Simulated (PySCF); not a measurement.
Intended: C2H6Mg, singlet, geometry from GFN2-xTB (such geometries of metal compounds can be far from the true shape), PBE0/def2-SV(P) (PySCF).

Here is a job for PySCF.
```python
from pyscf import gto, scf, dft

mol = gto.M(
    atom='''
Mg   -0.01819889    0.66989224    0.10834056
C     1.43542092   -0.14320832   -1.21160084
H     1.86730763   -1.00768391   -0.70053360
H     2.25335339    0.50190837   -1.53163332
H     0.92848128   -0.51145758   -2.10691079
C    -1.41524937   -0.59434568    1.09173900
H    -1.51373670   -1.46845797    0.44255515
H    -2.41245308   -0.18855395    1.26350581
H    -1.02559520   -0.93913775    2.05210105
''',
    basis='def2-sv(p)',
    verbose=4,
)

mf = dft.RKS(mol)
mf.xc = 'pbe0'
mf.disp = 'd3-bj'
mf.kernel()
mf.analyze()
```

The log (banner, timings and long lists left out):

```
number of NR pGTOs = 108
number of NR cGTOs = 58
basis = def2-sv(p)
ecp = {}

******** <class 'pyscf.dft.rks.RKS'> ********
method = RKS
initial guess = minao
damping factor = 0
level_shift factor = 0
DIIS = <class 'pyscf.scf.diis.CDIIS'>
diis_start_cycle = 1
diis_space = 8
diis_damp = 0
SCF conv_tol = 1e-09
SCF conv_tol_grad = None
SCF max_cycles = 50
direct_scf = True
direct_scf_tol = 1e-13
XC library pyscf.dft.libxc version 7.1.2
    S. Lehtola, C. Steigemann, M. J. T. Oliveira, and M. A. L. Marques,  SoftwareX 7, 1–5 (2018)
XC functionals = pbe0
    C. Adamo and V. Barone,  J. Chem. Phys. 110, 6158 (1999)
    M. Ernzerhof and G. E. Scuseria,  J. Chem. Phys. 110, 5029 (1999)
radial grids:
    Treutler-Ahlrichs [JCP 102, 346 (1995); DOI:10.1063/1.469408] (M4) radial grids

becke partition: Becke, JCP 88, 2547 (1988); DOI:10.1063/1.454033
pruning grids: <function nwchem_prune>
grids dens level: 3
symmetrized grids: False
atomic radii adjust function: <function treutler_atomic_radii_adjust>
small_rho_cutoff = 0
Set gradient conv threshold to 3.16228e-05
Initial guess from minao.
tot grids = 105664
Traceback (most recent call last):
  File "input.py", line 22, in <module>
    mf.kernel()
  File "<string>", line 2, in kernel
  File "site-packages/pyscf/scf/hf.py", line 2099, in scf
  File "site-packages/pyscf/scf/hf.py", line 133, in kernel
  File "site-packages/pyscf/scf/hf.py", line 311, in energy_tot
  File "site-packages/pyscf/scf/dispersion.py", line 256, in check_disp
ValueError: Unknown dispersion version d3-bj.
```

### Question
Why isn't this the intended calculation, and what should change?

### Answer
The dispersion key is misspelt. The program stops before any SCF cycle: `ValueError: Unknown dispersion version d3-bj.`. Mend: drop it, as the mended run does. Spelt d3bj it is valid, but gives PBE0-D3(BJ) rather than the intended plain PBE0.
```diff
 mf.xc = 'pbe0'
-mf.disp = 'd3-bj'
 mf.kernel()
```
The mended run converges to -279.50589 Eh at this geometry, which is bent at Mg; free dimethylmagnesium has a linear C–Mg–C unit.
